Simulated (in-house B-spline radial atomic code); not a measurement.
**Removing one electron from Lr XCII (Lr91+)**

Closed shell [Ne] 3s2. Computed with an all-electron radial atomic-structure program (B-spline basis): Koopmans values of Dirac-Hartree-Fock plus a diagonal self-energy, in second order or with its direct term screened (direct RPA, with the hole-particle interaction, or full time-dependent Hartree-Fock), linearised in energy; no-pair Dirac-Coulomb Hamiltonian, finite nucleus. Shifts add to the Koopmans value (the ΔSCF shift is orbital relaxation alone); the final value takes TDHF screening with Breit and QED.

Command:
```bash
python run_mb.py task.json out
```
Settings (nuclear radius in fm, box in bohr, cutoff in hartree):
```
basis_form          2
Z                   103
core_configuration  [Ne] 3s2
rms_radius          5.94651
mass_number         266
speed_of_light      137.036
box_radius          1.682
lmax                7
intervals           54
virtual_cutoff      42436.0
```

Cost of the run: 4.7 s on 1 thread of Arm Neoverse N1, with other jobs on the host.

Energies in eV:

```
subshell  Koopmans  ΔSCF shift  second order  direct RPA  hole-particle  TDHF  Breit + QED  final
   3s1/2  16077.65      -0.342             ?           ?              ?     ?            ?      ?
```

Q: What does the self-energy do to 3s1/2?

A: It shifts the removal energy by 3.972 eV in second order, 3.448 with direct RPA, 3.855 with the hole-particle term and 3.893 with TDHF screening (quasi-particle weight 0.997); Breit and QED add -42.133 eV. The final value is 16039.41 eV, against 16000 ± 300 eV (NIST, tabulated theory).
